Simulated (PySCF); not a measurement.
Isomers of C6H13NO, mass 115.100 u with the commonest isotopes. Computed with PBE0-D3(BJ)/def2-SVP geometry optimisation, gas phase in PySCF. One conformer each, none proved a minimum here; rigid rotors.

Question: Order these by rotational constant C, smallest first.
A. `[CH3:1][N:2]([CH:3]=[O:4])[C:5]([CH3:6])([CH3:7])[CH3:8]` with C1–N2–C3–O4 0°
B. `[CH3:1][O:2]/[CH:3]=[C:4](/[CH3:5])[C@@H:6]([CH3:7])[NH2:8]` with C1–O2–C3–C4 158°, C3–C4–C6–C7 108°, C4–C6–N8–H -178° and 65°
C. `[CH3:1][CH2:2][CH2:3][C:4](=[O:5])[N:6]([CH3:7])[CH3:8]` with C1–C2–C3–C4 180°, C2–C3–C4–O5 1°
D. `[CH3:1][CH2:2][CH2:3][NH:4][C:5](=[O:6])[CH2:7][CH3:8]` with C1–C2–C3–N4 179°, C2–C3–N4–C5 108°, C3–N4–C5–O6 4°, N4–C5–C7–C8 -160°
E. `[CH3:1][CH2:2][CH2:3][CH2:4][C:5](=[O:6])[NH:7][CH3:8]` with C1–C2–C3–C4 180°, C2–C3–C4–C5 -174°, C3–C4–C5–O6 14°, C4–C5–N7–C8 -178°
F. `[CH3:1][N:2]1[CH2:3][CH2:4][CH:5]([OH:6])[CH2:7][CH2:8]1` with C4–C5–O6–H -62°, C1–N2–C3–C4 -173°, N2–C3–C4–C5 -56°, C3–C4–C5–O6 179°, C4–C5–C7–C8 -53°
G. `[CH3:1][CH2:2][CH2:3][CH2:4][NH:5][C:6]([CH3:7])=[O:8]` with C1–C2–C3–C4 -179°, C2–C3–C4–N5 62°, C3–C4–N5–C6 -110°, C4–N5–C6–C7 176°
H. `[CH3:1][C:2](=[O:3])[NH:4][C:5]([CH3:6])([CH3:7])[CH3:8]` with C1–C2–N4–C5 -179° (N-tert-butylacetamide)

Answer: E (680.1 MHz), D (749.1 MHz), C (875.4 MHz), G (925.2 MHz), B (1042 MHz), F (1129 MHz), H (1245 MHz), A (1312 MHz).

Question: Order these by dipole moment, smallest first.
A. `[CH3:1][N:2]1[CH2:3][CH2:4][CH:5]([OH:6])[CH2:7][CH2:8]1` with C4–C5–O6–H -62°, C1–N2–C3–C4 -173°, N2–C3–C4–C5 -56°, C3–C4–C5–O6 179°, C4–C5–C7–C8 -53°
B. `[CH3:1][CH2:2][CH2:3][C@H:4]([CH3:5])[C:6]([NH2:7])=[O:8]` with C1–C2–C3–C4 180°, C2–C3–C4–C5 -173°, C3–C4–C6–N7 -135°, C4–C6–N7–H 3° and -177°
C. `[CH3:1][N:2]([CH:3]=[O:4])[C:5]([CH3:6])([CH3:7])[CH3:8]` with C1–N2–C3–O4 0°
D. `[CH3:1][O:2]/[CH:3]=[C:4](/[CH3:5])[C@@H:6]([CH3:7])[NH2:8]` with C1–O2–C3–C4 158°, C3–C4–C6–C7 108°, C4–C6–N8–H -178° and 65°

Answer: A (1.50 D), D (1.88 D), B (3.51 D), C (4.14 D).

Question: Order these by rotational constant B, largest first.
A. `[CH3:1][C:2](=[O:3])[NH:4][C:5]([CH3:6])([CH3:7])[CH3:8]` with C1–C2–N4–C5 -179° (N-tert-butylacetamide)
B. `[CH3:1][CH2:2][CH2:3][CH2:4][NH:5][C:6]([CH3:7])=[O:8]` with C1–C2–C3–C4 -179°, C2–C3–C4–N5 62°, C3–C4–N5–C6 -110°, C4–N5–C6–C7 176°
C. `[CH3:1][CH2:2][CH2:3][NH:4][C:5](=[O:6])[CH2:7][CH3:8]` with C1–C2–C3–N4 179°, C2–C3–N4–C5 108°, C3–N4–C5–O6 4°, N4–C5–C7–C8 -160°
D. `[CH3:1][CH2:2][CH2:3][CH2:4][C:5](=[O:6])[NH:7][CH3:8]` with C1–C2–C3–C4 180°, C2–C3–C4–C5 -174°, C3–C4–C5–O6 14°, C4–C5–N7–C8 -178° (N-methylvaleramide)
E. `[CH3:1][CH2:2][CH2:3][C@H:4]([CH3:5])[C:6]([NH2:7])=[O:8]` with C1–C2–C3–C4 180°, C2–C3–C4–C5 -173°, C3–C4–C6–N7 -135°, C4–C6–N7–H 3° and -177°
F. `[CH3:1][N:2]([CH:3]=[O:4])[C:5]([CH3:6])([CH3:7])[CH3:8]` with C1–N2–C3–O4 0°
G. `[CH3:1][O:2]/[CH:3]=[C:4](/[CH3:5])[C@@H:6]([CH3:7])[NH2:8]` with C1–O2–C3–C4 158°, C3–C4–C6–C7 108°, C4–C6–N8–H -178° and 65°
H. `[CH3:1][CH2:2][CH2:3][C:4](=[O:5])[N:6]([CH3:7])[CH3:8]` with C1–C2–C3–C4 180°, C2–C3–C4–O5 1°

Answer: F (1526 MHz), A (1375 MHz), E (1235 MHz), G (1175 MHz), H (1068 MHz), B (993.4 MHz), C (787.8 MHz), D (729.8 MHz).

```csv
SMILES,point group,Ia (u·Å²),Ib (u·Å²),Ic (u·Å²),κ,μa (D),μb (D),μc (D)
CO/C=C(/C)[C@@H](C)N,C1,165.20,429.99,484.96,-0.87,1.67,0.41,0.76
CN(C=O)C(C)(C)C,Cs,169.32,331.25,385.33,-0.74,4.09,0.65,0.00
CCC[C@H](C)C(N)=O,C1,178.32,409.05,481.96,-0.79,0.77,0.33,3.41
CCCCC(=O)NC,C1,68.36,692.47,743.09,-0.99,0.81,3.40,0.12
CCCCNC(C)=O,C1,145.76,508.75,546.24,-0.95,0.74,0.83,3.35
CC(=O)NC(C)(C)C,–,152.77,367.51,405.98,-0.87,1.08,3.38,0.02
CN1CCC(O)CC1,Cs,113.74,365.59,447.70,-0.85,1.36,0.00,0.63
CCCNC(=O)CC,C1,77.13,641.48,674.69,-0.99,0.98,3.34,0.12
CCCC(=O)N(C)C,–,120.05,473.25,577.30,-0.88,1.08,3.31,0.02
```

Timing: 9 timed runs behind this (PBE0-D3(BJ)/def2-SVP geometry optimisation; inputs of 21 atoms) needed 42 s to 4.2 min of wall time each (median 88 s), on one thread of Arm Neoverse V1 (where recorded). Some hosts were shared, so the times are rough.
